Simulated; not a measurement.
Which is lower?

The two ends of one reaction step of C2H8BN, closed shell (PBE0-D4/def2-TZVP).

A:

```
12
angstrom
B -0.6337 -1.0445 -1.0860
C 1.4434 1.0655 1.1704
N 0.2714 -1.6784 -1.6439
H 1.5322 0.2922 0.4077
C -1.7494 -0.2551 -0.3903
H 2.4355 1.3495 1.5203
H 0.9463 1.9391 0.7486
H 0.8605 0.6855 2.0094
H 0.9868 -2.1919 -2.0971
H -1.6359 0.8161 -0.5697
H -1.7252 -0.4195 0.6890
H -2.7318 -0.5587 -0.7581
```

B:

```tsv
atom	x (Å)	y (Å)	z (Å)
B1	0.1004	-0.1186	-0.1095
C2	0.8517	0.8339	0.8992
N3	0.8385	-0.9870	-0.9193
H4	1.8426	-1.0387	-0.8982
C5	-1.4737	-0.1026	-0.2163
H6	1.9409	0.7406	0.8774
H7	0.6030	1.8818	0.6993
H8	0.5220	0.6430	1.9263
H9	0.4151	-1.6166	-1.5794
H10	-1.8287	0.8940	-0.5006
H11	-1.9302	-0.3120	0.7571
H12	-1.8816	-0.8177	-0.9361
```

Computed with an electronic-structure code (basis: def2-TZVPP); correlated methods freeze the cores. B3LYP uses VWN-RPA correlation.

**Question.** Which structure is lower at CCSD(T), and by how much? (An estimate is asked for; the value comes from the calculation.)

**Answer.** Computed: B, by 29.18 kcal/mol (electronic energy, against the other). By their contacts, A is a complex of CH₄BN ([CH3][B][NH]) + CH₄ and B is C₂H₈BN ([CH3][B]([CH3])[NH2]).

All methods give the same order:

```tsv
method	E(B) − E(A) (kcal/mol)
SPW92	-37.17
PBE-D4	-29.94
BLYP-D4	-24.86
r2SCAN-D4	-31.05
B97M-V	-29.91
PBE0-D4	-32.90
B3LYP-D4	-27.77
r2SCAN0-D4	-33.16
BHLYP-D4	-30.85
CAM-B3LYP-D4	-29.58
wB97X-V	-31.64
wB97M-V	-30.11
B2PLYP	-27.26
PBE-QIDH	-33.16
RPA on PBE	-28.29
HF	-28.22
MP2	-28.89
CCSD	-29.74
CCSD(T)	-29.18
```

The T1 diagnostic stays at or below 0.012.

Labels in which every atom is bracketed show which atoms are joined, not bond orders.

For scale, one of the runs: CCSD(T)/def2-TZVPP, 236 basis functions, launched by `dft run in.yaml --threads 4 --pin off --events-out ev --progress --plain --max-ram 9574MiB`. Time: 76 s of wall clock on 4 CPU threads of an Arm Neoverse V1; the host was shared. Peak host memory: 4.5 GiB.
